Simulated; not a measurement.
`FBSCF` + `N=CO` → `O/C=N/BF` + `FCS`  (ligand exchange at a B–S bond)

Calculated with an electronic-structure code (gas phase, PBE0-D4/def2-TZVP geometries, no zero-point term in ΔE). CCSD(T)/CBS adds triple-zeta CCSD(T) − MP2 to the extrapolated MP2 energy (def2 sets, frozen cores). This one scheme is used for every species. DFT in def2-TZVPP. Each species was taken in one conformer, which may not be the lowest.

| level | ΔE (kJ/mol) |
| --- | --- |
| r2SCANh | -14.7 |
| CAM-B3LYP | -23.7 |
| CCSD/def2-TZVPP | -12.8 |
| HF/CBS(def2) | -21.7 |

Q: What does CCSD(T)/CBS give? (Best estimate.)

A: Computed: -10.2 kJ/mol. The listed levels differ from it by -4.5, -13.5, -2.6, -11.5 kJ/mol.

Q: What do rigid-rotor, harmonic-oscillator terms from PBE0-D4/def2-TZVP frequencies (298.15 K, 1 bar) make of the CCSD(T)/CBS value? (Estimate.)

A: the program gave: ΔZPE = -6.7 kJ/mol, ΔH = -16.1 kJ/mol, ΔS = 7 J/(mol·K), ΔG = -18.3 kJ/mol.

Largest T1 diagnostic among the species: 0.015.

Leaving LDA and LC-ωPBE aside and taking each functional with its dispersion term where it has one, the values, not all of them listed here, spread over 10.7 kJ/mol, from CAM-B3LYP-D4 to revPBE-D4. LDA lies −5.6 kJ/mol from PBE without D4. In def2-TZVPP, CCSD(T) changes the Hartree–Fock value by +10.7 kJ/mol (the triples alone add +2.3 kJ/mol) and MP2 changes it by +10.1 kJ/mol. At CCSD(T), def2-SVP lies −7.7 kJ/mol from the extrapolated value and def2-TZVPP −0.3 kJ/mol.

CCSD(T)/CBS has its own doubt, a few kJ/mol and more with outer-core shells, so smaller differences from it don't rank the levels.

Wall times of runs on species here (6 to 8 atoms): revPBE-D4/def2-TZVPP single point (4 runs), 0.75 to 2.6 s each; LC-wPBE/def2-TZVPP single point (4 runs), 0.9 to 4.2 s each; B3LYP-D4/def2-TZVPP single point (4 runs), 1.1 to 6.5 s each; PBE0-D4/def2-TZVP vibrational analysis (4 runs), 23 s to 2.3 min each. They ran on 2 threads of Arm Neoverse V1 or Arm Neoverse V2. The hosts were shared, so the times are rough. The program was a development build.
